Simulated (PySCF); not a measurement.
These compounds are isomers of formula C₆H₁₄Si₃.

A. SMILES C([Si](C(=C)C)([SiH3])[SiH3])#CC
B. `C=C[SiH2]/C=C(/C=C)[SiH2][SiH3]`
C. SMILES C1[SiH2][C@@H](C#C)[SiH2][C@@H](C)[SiH2]1

Spectrum 1. ¹H NMR (300 MHz, computed): δ 4.75 (m, 1H), 4.64 (m, 1H), 4.53 (m, 1H), 4.48 (m, 1H), 4.48 (m, 1H), 4.47 (m, 1H), 1.70 (d, 3H), 1.38 (m, 1H), 1.35 (m, 1H), 0.56 (m, 1H), 0.31 (m, 1H), -0.38 (m, 1H). ¹³C{¹H} NMR (computed): δ 90.7 (C), 73.0 (CH), 16.7 (CH3), 3.8 (CH), -2.5 (CH), -14.3 (CH2).

Spectrum 2. ¹H NMR (300 MHz, computed): δ 6.12 (m, 1H), 6.02 (m, 1H), 3.55 (s, 6H), 2.15 (s, 3H), 1.91 (s, 3H). ¹³C{¹H} NMR (computed): δ 150.2 (C), 134.6 (CH2), 118.8 (C), 82.6 (C), 27.3 (CH3), 6.5 (CH3).

Spectrum 3. ¹H NMR (300 MHz, computed): δ 7.02 (t, 1H), 6.80 (m, 1H), 6.40 (m, 1H), 6.35 (m, 1H), 6.21 (m, 1H), 5.56 (m, 1H), 5.36 (m, 1H), 4.72 (m, 2H), 4.47 (q, 2H), 3.58 (t, 3H). ¹³C{¹H} NMR (computed): δ 164.8 (C), 155.0 (CH), 151.0 (CH), 142.2 (CH2), 140.8 (CH), 124.6 (CH2).

[PySCF: shielding tensors at PBE0/pcSseg-1 (GIAO); GFN2-xTB geometry; a single conformation; one averaged value for each set of equivalent atoms; isolated molecule; non-relativistic Hamiltonian]

Referencing at the same level of theory: ¹H (31.72 ppm) and ¹³C (186.93 ppm) against TMS. Where no couplings were computed, multiplicities follow the n + 1 count of equivalent neighbours, and m marks all less simple cases (inequivalent or close neighbours, rings, F or P nearby). Shifts are as computed. Against solution values, carbons near 30 ppm lie about +3 ppm off and those near 130 ppm about +5 ppm. Of 1309 compounds with measured shifts, 239 miss one by over three times the rms of a fit or turn the order of signals round; such compounds aren't used in these exercises.

Problem. Match each spectrum to its structure.

Solution. 1–C, 2–A, 3–B.

- Spectrum 1 (C): 6 ¹³C signals; δC 90.7 is an alkyne carbon; δC 73.0 is a terminal alkyne carbon.
- Spectrum 2 (A): 6 ¹³C signals; δC 150.2 is a fully substituted alkene carbon; δC 134.6 is a terminal =CH2 carbon.
- Spectrum 3 (B): 6 ¹³C signals; δC 164.8 is a fully substituted alkene carbon; δC 155.0 is an alkene CH.

Time and hardware: 3 timed runs behind this (PBE0/pcSseg-1 NMR shielding; inputs of 23 atoms) took 1.8 to 2.2 min of wall time each, on one thread of Arm Neoverse N1. The hosts were shared with other jobs, which can slow a run.
